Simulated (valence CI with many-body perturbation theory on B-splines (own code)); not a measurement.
**Level structure of Th⁸⁵⁺**

Computed by configuration interaction combined with many-body perturbation theory (CI+MBPT): three valence electrons over a frozen Dirac-Fock core [He], radial functions for each j: 11 s, 11 p, 10 d, 8 f, 5 g, 2 h, with the one-electron correlation potential Σ1 (screened to all orders), the two-electron term Σ2, the three-electron term Σ3, Breit, model QED; selected single and double excitations, second order for the rest, scaled by the run's own slope (own B-spline code, finite nucleus).

No measured spectrum was set against this ion. As an estimate, large intervals hold to a few tenths of a per cent, small ones and those within an open d or f shell to about a per cent.

Levels 181 to 210 of 210, with energies above the lowest level, (2s^2 2p1/2) J=1/2. "Leading %" is the weight of the configuration and term that name the level; weights of strongly mixed levels are sums over their largest components and can fall short. In the jj column 3d3/2^4 stands for four electrons in 3d with j = 3/2.

```
No.  Configuration  Term     J  E (× 10³ cm⁻¹)  Leading %      g              Leading jj   Second component
181       2s 2p 5f    4G   5/2          211020         31  0.900  2s 2p1/2 5f5/2 (100 %)   30 % 2s 2p 5f 2F
182       2s 2p 5f    4F   3/2          211030         46  0.682  2s 2p1/2 5f5/2 (100 %)   43 % 2s 2p 5f 2D
183       2s 2p 5g   4F°   9/2          211060         26  1.104  2s 2p1/2 5g9/2 (100 %)  24 % 2s 2p 5g 4G°
184       2s 2p 5f    2G   9/2          211240         43  1.164  2s 2p1/2 5f7/2 (100 %)   31 % 2s 2p 5f 4G
185       2s 2p 5f    4D   7/2          211250         31  1.138  2s 2p1/2 5f7/2 (100 %)   30 % 2s 2p 5f 2F
186       2s 2p 5f    2D   5/2          211250         41  1.097  2s 2p1/2 5f7/2 (100 %)   27 % 2s 2p 5f 2F
187       2s 2p 5g   2H°   9/2          211250         42  0.966  2s 2p1/2 5g7/2 (100 %)  30 % 2s 2p 5g 4H°
188       2s 2p 5g   4H°   7/2          211250         33  0.905  2s 2p1/2 5g7/2 (100 %)  31 % 2s 2p 5g 2G°
189       2s 2p 5g   4G°   5/2          211250         43  0.771  2s 2p1/2 5g7/2 (100 %)  43 % 2s 2p 5g 2F°
190       2s 2p 5g   2H°  11/2          211380         43  1.132  2s 2p1/2 5g9/2 (100 %)  30 % 2s 2p 5g 4H°
191       2s 2p 5g   4F°   9/2          211380         32  1.110  2s 2p1/2 5g9/2 (100 %)  31 % 2s 2p 5g 2G°
192       2s 2p 5g   2F°   7/2          211380         42  1.068  2s 2p1/2 5g9/2 (100 %)  26 % 2s 2p 5g 2G°
193         2p2 5s    4P   1/2          211580         44  1.990       2p1/2^2 5s (98 %)     32 % 2p2 5s 2S
194         2p2 5p   2P°   1/2          211730         47  0.654    2p1/2^2 5p1/2 (98 %)    37 % 2p2 5p 4D°
195         2p2 3p   4D°   7/2          212180         66  1.289   2p3/2^2 3p3/2 (100 %)    34 % 2p2 3p 2F°
196         2p2 3p   2D°   5/2          212180         52  1.287   2p3/2^2 3p3/2 (100 %)    38 % 2p2 3p 4P°
197         2p2 3p   2P°   1/2          212200         53  1.236   2p3/2^2 3p3/2 (100 %)    36 % 2p2 3p 2S°
198         2p2 3p   2P°   3/2          212740         61  1.285   2p3/2^2 3p3/2 (100 %)    15 % 2p2 3p 2D°
199         2p2 3d    2F   7/2          212950         39  1.062   2p3/2^2 3d3/2 (100 %)     30 % 2p2 3d 2G
200         2p2 3d    2D   3/2          212960         29  1.158   2p3/2^2 3d3/2 (100 %)     27 % 2p2 3d 4P
201         2p2 3d    2F   5/2          212970         29  1.107    2p3/2^2 3d3/2 (99 %)     28 % 2p2 3d 4D
202         2p2 3d    4P   1/2          213020         52  1.708   2p3/2^2 3d3/2 (100 %)     22 % 2p2 3d 2P
203         2p2 3p   2P°   3/2          213050         62  1.304   2p3/2^2 3p3/2 (100 %)    14 % 2p2 3p 2D°
204         2p2 5p   2P°   3/2          213590         36  1.326    2p1/2^2 5p3/2 (98 %)    19 % 2p2 5p 4D°
205         2p2 5d    2D   3/2          213670         44  0.791    2p1/2^2 5d3/2 (98 %)     31 % 2p2 5d 4F
206         2p2 3d    2D   3/2          213690         71  0.791    2p3/2^2 3d3/2 (99 %)     13 % 2p2 3d 4F
207         2p2 5d    2D   5/2          214170         38  1.192    2p1/2^2 5d5/2 (98 %)     17 % 2p2 5d 4D
208         2p2 5f   2F°   5/2          214200         43  0.849    2p1/2^2 5f5/2 (98 %)    29 % 2p2 5f 4G°
209         2p2 5f   2F°   7/2          214430         38  1.135    2p1/2^2 5f7/2 (98 %)    17 % 2p2 5f 2G°
210         2p2 5g    2G   7/2          214430         42  0.881    2p1/2^2 5g7/2 (98 %)     27 % 2p2 5g 4H
```

Where two levels of one J and parity lie close, their mixing, g and order are uncertain.

The run behind this took 94 s on one thread of Arm Neoverse V1. The host was shared with other jobs, which can slow a run.
